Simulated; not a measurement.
The same ligand exchange along the group B, Al, In.

Program: an electronic-structure code. Geometries: PBE0-D4/def2-TZVP. ΔE: electronic, gas phase. CCSD(T)/CBS is the MP2 limit (def2-TZVPP, def2-QZVPP) plus CCSD(T) − MP2 in def2-TZVPP, frozen cores. Elements past krypton have def2 core potentials. For In outer-core shells are correlated without core-valence functions, which leaves a few kJ/mol of doubt a bond. One conformer a species, not always the lowest.

Q: Order these by ΔE at CCSD(T)/CBS, lowest first. (An estimate is asked.)
A. `CB([SiH3])Cl` + `OPS` → `OP([SiH3])S` + `CBCl`
B. `[CH3][In]([SiH3])[Cl]` + `OPS` → `OP([SiH3])S` + `[CH3][InH][Cl]`
C. `[CH3][Al]([SiH3])[Cl]` + `OPS` → `OP([SiH3])S` + `[CH3][AlH][Cl]`

A: A (-6.8 kcal/mol), C (-0.2 kcal/mol), B (+6.6 kcal/mol).

Largest T1 diagnostic: 0.014, for `OP([SiH3])S`.

Wall-clock times of runs on species here: PBE0-D4/def2-TZVP vibrational analysis (8 runs), 42 s to 7.9 min each. They ran on 2 to 4 threads of AMD EPYC 9R14 or Arm Neoverse V2 (where recorded). Some shared hosts; development build.
